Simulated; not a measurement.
```xyz
11

B    -0.5266   -0.5981   -0.9969
C    -0.9101    0.8485   -0.8372
N    -1.1769    1.9700   -0.6892
Ge    0.3259   -0.9864    0.8732
S     1.7370    0.6489    1.5107
H    -1.4989   -1.2944   -1.1379
H     0.3302   -0.6963   -1.8383
H    -1.1873    2.8409   -0.2004
H     1.0966   -2.3222    0.8715
H    -0.6732   -0.9994    2.0490
H     2.4834    0.5887    0.3955
```

Total charge 0; spin multiplicity 1. The bonds changed during the relaxation, so this is another structure than the one it started from.

Task: List the PBE0/def2-TZVPP orbital energies in eV (the Gaussian-basis code of the program). (Estimate.)

Result: The calculation gave: Occupied: -10859.85, -2421.93, -1358.10, -1207.93, -1207.90, -1207.90, -393.53, -281.45, -217.27, -183.44, -170.82, -161.10, -161.03, -160.91, -120.66, -120.58, -120.56, -33.48, -33.43, -33.41, -33.36, -33.34, -27.87, -19.96, -19.54, -16.92, -14.44, -12.36, -12.33, -11.31, -10.65, -9.70, -9.11, -8.68, -7.87, -6.79. Lowest empty: -1.29, -0.78, 0.49, 0.54, 1.04, 1.51, 1.70, 2.31.
